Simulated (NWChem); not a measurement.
C3H3FO; SMILES O1C(F)=CC1

```xyz
8

F     -0.0614    -1.7629     0.0000
C      0.0890    -0.4573     0.0000
C      1.0794     0.4391     0.0000
C     -0.0353     1.4650     0.0000
O     -1.0176     0.3391     0.0000
H      2.1555     0.4484     0.0000
H     -0.1775     2.0626    -0.9037
H     -0.1775     2.0626     0.9037
```
Atoms are numbered in this order, from 1.

Computed with NWChem. Pople sets run with spherical d functions. STO-3G and 3-21G are far too small for this property and stand as cheap habits. All runs use the structure optimised with B3LYP/6-31G* (spherical d). Field at 589 nm.

Problem. Order these by “isotropic polarisability (bohr³)”, lowest first: B3LYP/def2-SVP; B3LYP/aug-cc-pVDZ; B3LYP/STO-3G.

Solution. B3LYP/STO-3G (17.9), B3LYP/def2-SVP (32.2), B3LYP/aug-cc-pVDZ (40.7)
